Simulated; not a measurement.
Species: Cm38+. Configuration: [Kr] 4d10 4f12. All-electron calculation, Dirac Kohn-Sham, PBE, spin-unpolarised, spherical densities, point nucleus; open shells are shared between the two j in proportion to 2j + 1. Program: a radial shooting solver on a logarithmic mesh with Libxc functionals.

Radial electron density D(r) = 4 pi r^2 rho(r):

```
   r/bohr * D(r) (the largest magnitude, 187, reaches the edge; | marks zero)
0.0008425 |      *
  0.00108 |         *
 0.001373 |            *
 0.001745 |                *
 0.002218 |                    *
 0.002842 |                          *
 0.003613 |                                *
 0.004593 |                                     *
 0.005839 |                                          *
 0.007423 |                                            *
 0.009513 |                                           *
  0.01209 |                                         *
  0.01537 |                                      *
  0.01954 |                                       *
  0.02504 |                                            *
  0.03184 |                                                   *
  0.04047 |                                                      *
  0.05145 |                                                  *
  0.06541 |                                            *
  0.08382 |                                              *
   0.1066 |                                                    *
   0.1355 |                                               *
   0.1722 |                                   *
   0.2207 |                                *
   0.2805 |                                   *
   0.3566 |                           *
   0.4533 |           *
   0.5763 |  *
   0.7385 *
   0.9388 *
```

D(r) has 4 maxima, at r = 0.00811, 0.0395, 0.112, 0.276 bohr, and minima at 0.0171, 0.0703, 0.202 bohr, inside which lie 2.10, 10.88, 30.52 electrons.

The calculation behind this needed 0.11 s of wall time on one thread (processor not recorded).
